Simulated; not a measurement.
Species: Lr+. Configuration: [Rn] 5f14 7s2. All-electron calculation, Dirac Kohn-Sham, PBE, spin-unpolarised, spherical densities, point nucleus. Program: a radial shooting solver on a logarithmic mesh with Libxc functionals. Some entries of the table are withheld. Estimate them.

orbital,occ.,eigenvalue (eV),<1/r> (bohr^-1)
1s1/2,2,-153855.7,154.8
2s1/2,2,-30060.57,40.21
2p1/2,2,-29061.16,39.97
2p3/2,4,-22214.84,26.01
3s1/2,2,-7853.218,(1)
3p1/2,2,-7404.512,14.19
3p3/2,4,-5780.564,10.47
3d3/2,4,-5114.157,10.38
3d5/2,6,-4810.731,9.734
4s1/2,2,-2131.844,6.131
4p1/2,2,-1924.284,(2)
4p3/2,4,-1477.599,(3)
4d3/2,4,-1162.095,4.561
4d5/2,6,-1084.515,4.333
4f5/2,6,-668.8105,(4)
4f7/2,8,-646.8846,(5)
5s1/2,2,-504.5116,2.793
5p1/2,2,-417.8017,2.673
5p3/2,4,-299.2027,2.182
5d3/2,4,-175.4149,1.964
5d5/2,6,-158.1172,1.870
6s1/2,2,-78.5121,1.159
6p1/2,2,-52.2305,1.031
6p3/2,4,-33.7136,0.8155
5f5/2,6,-20.8797,1.367
5f7/2,8,-18.2276,1.322
7s1/2,2,-11.4728,0.3951

Answer. 
(1) 3s1/2 <1/r> (bohr^-1): 14.34
(2) 4p1/2 <1/r> (bohr^-1): 6.000
(3) 4p3/2 <1/r> (bohr^-1): 4.732
(4) 4f5/2 <1/r> (bohr^-1): 4.103
(5) 4f7/2 <1/r> (bohr^-1): 4.017

Run time: the run behind this took 0.21 s on one thread (processor not recorded).
